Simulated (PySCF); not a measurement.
# C₆ coefficients of unlike pairs at BP86

Calculated with PySCF 2.14 from the dipole response of each species, C₆(A,B) = (3/π) ∫ α_A(iu) α_B(iu) du, in atomic units, from isotropic polarisabilities. For ions this is the dispersion term alone; charge-induced terms of lower order in 1/R come first.

| species | configuration | basis | relativity | α (bohr³) | C₆ (like pair) |
| --- | --- | --- | --- | --- | --- |
| Rn⁺ | [Xe] 4f14 5d10 6s2 6p5 (2P) | aug-cc-pwCVTZ-DK3 (11s10p8d5f1g) | spin-free X2C | 22.50 | 230.0 |
| Ta | [Xe] 4f14 5d3 6s2 (4F) | x2c-TZVPPall with one added diffuse shell each of s, p, d, f type (12s8p8d4f1g) | spin-free X2C | 79.29 | 999.9 |
| C²⁺ | [He] 2s2 (1S) | aug-cc-pVQZ-DK (6s5p4d3f2g) | spin-free X2C | 4.255 | 6.594 |
| Be⁺ | [He] 2s1 (2S) | x2c-QZVPPall with one added diffuse shell each of s, p type (8s5p2d1f) | spin-free X2C | 21.96 | 59.15 |

Q: Estimate C₆ for C²⁺ with Rn⁺.

A: The integral gives 38.63. The combination rule 2 C_A C_B / (C_A α_B/α_A + C_B α_A/α_B) gives 38.71 and the geometric mean 38.95.

No spin-orbit coupling is included.

The other pairs:

```tsv
pair	C₆
Be⁺, Rn⁺	96.59
C²⁺, Ta	76.79
Ta, Rn⁺	436.4
Be⁺, Ta	239.7
Be⁺, C²⁺	17.35
```
